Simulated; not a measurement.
Species: Cn XXXIX. Configuration: [Kr] 4d10 4f14 5s2 5p(1/2: 2, 3/2: 3) 5d(3/2: 4, 5/2: 3) (not the ground configuration). Calculated with a radial shooting solver on a logarithmic mesh with Libxc functionals: Dirac Kohn-Sham, BLYP, spin-unpolarised, spherical densities, finite nucleus; Fermi nuclear charge, rms radius 6.07 fm (estimated from 0.836 A^(1/3) + 0.57 fm).

Spin-orbit splittings of the eigenvalues, e(l+1/2) - e(l-1/2), with zeta = 2 splitting/(2l+1) and mean radii in bohr:

shell  occ.  splitting (eV)  zeta (eV)  <r> j=l-1/2  <r> j=l+1/2
2p        6           10840       7229      0.03121      0.04460
3p        6            2626       1751      0.09852       0.1223
3d       10           449.3      179.7       0.1042       0.1106
4p        6           759.5      506.4       0.2231       0.2655
4d       10           124.1      49.63       0.2562       0.2673
4f       14           37.17      10.62       0.2452       0.2502
5p        5           248.5      165.7       0.4391       0.5050
5d        7           40.39      16.15       0.5162       0.5324

Run time: the calculation behind this took 0.19 s (wall time) on one thread (processor not recorded).
